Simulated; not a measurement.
All-electron atom: Am+ in [Rn] 5f6 7s2 (not the ground configuration).

Calculated with a radial shooting solver on a logarithmic mesh with Libxc functionals: scalar-relativistic Kohn-Sham, r2SCAN, spin-polarised, spherical densities, finite nucleus; open shells are filled with parallel spins first (spin-orbit coupling, left out, can overturn this in heavy ions); meta-GGA in the generalised Kohn-Sham scheme; Fermi nuclear charge, rms radius 5.8948 fm.

Energy parts (eV):
total: -826400.81
kinetic: 984093.79
electron-nucleus: -2102096.93
Hartree: 305215.92
exchange-correlation: -13613.59

Orbitals (lengths in bohr, moments of r in powers of bohr; <r^-3> diverges for s and p1/2; r(max) is where P^2 peaks):
\begin{tabular}{lrrrr}
orbital & occ. & eigenvalue (eV) & <r^-3> & r(max) \\ \hline
1s down & 1 & -125550.5 & - & 0.007661 \\
1s up & 1 & -125550.5 & - & 0.007661 \\
2s down & 1 & -23814.58 & - & 0.04594 \\
2s up & 1 & -23814.57 & - & 0.04594 \\
2p down & 3 & -19567.59 & 54530 & 0.03961 \\
2p up & 3 & -19567.59 & 54530 & 0.03961 \\
3s up & 1 & -6099.470 & - & 0.1302 \\
3s down & 1 & -6098.506 & - & 0.1302 \\
3p up & 3 & -4925.595 & 13420 & 0.1338 \\
3p down & 3 & -4924.586 & 13430 & 0.1338 \\
3d up & 5 & -3951.788 & 1443 & 0.1097 \\
3d down & 5 & -3951.024 & 1443 & 0.1097 \\
4s up & 1 & -1600.288 & - & 0.2896 \\
4s down & 1 & -1599.837 & - & 0.2896 \\
4p up & 3 & -1215.930 & 3592 & 0.3107 \\
4p down & 3 & -1215.641 & 3589 & 0.3108 \\
4d up & 5 & -843.7976 & 354.8 & 0.3136 \\
4d down & 5 & -843.4372 & 354.5 & 0.3137 \\
4f up & 7 & -456.6133 & 80.22 & 0.2713 \\
4f down & 7 & -455.8216 & 80.18 & 0.2715 \\
5s up & 1 & -370.7086 & - & 0.5987 \\
5s down & 1 & -367.9576 & - & 0.5971 \\
5p up & 3 & -250.9405 & 864.4 & 0.6659 \\
5p down & 3 & -247.0642 & 878.2 & 0.6635 \\
5d up & 5 & -127.4719 & 71.06 & 0.7474 \\
5d down & 5 & -122.6556 & 72.31 & 0.7443 \\
6s up & 1 & -64.5387 & - & 1.261 \\
6s down & 1 & -60.5313 & - & 1.270 \\
6p up & 3 & -34.9266 & 145.4 & 1.504 \\
6p down & 3 & -32.1960 & 133.9 & 1.523 \\
5f up & 6 & -15.3983 & 7.964 & 0.9459 \\
5f down & 0 & -10.7285 & 7.575 & 0.9464 \\
7s up & 1 & -10.6208 & - & 3.127 \\
7s down & 1 & -10.0714 & - & 3.252 \\
\end{tabular}

The highest occupied level is 7s down at -10.071 eV. The configuration is held as typed, so some empty levels lie below it. The density falls to 0.001 e/bohr^3 at r = 4.89 bohr. The electron density at the nucleus is 8.758e+06 e/bohr^3 (large components only). Summed over all electrons, <r^2> = 80.36 bohr^2, which gives a Langevin (diamagnetic) susceptibility term of -63.6 x 10^-6 cm^3/mol. Spin moment in Bohr magnetons: 6. The spin density at the nucleus is 14.3 e/bohr^3 (1s 0.2, 2s -1.3, 3s -28.1, 4s 36.3, 5s -118.6, 6s 102.1, 7s 23.8).

Time and hardware: the calculation behind this took 0.26 s (wall time) on one thread (processor not recorded).
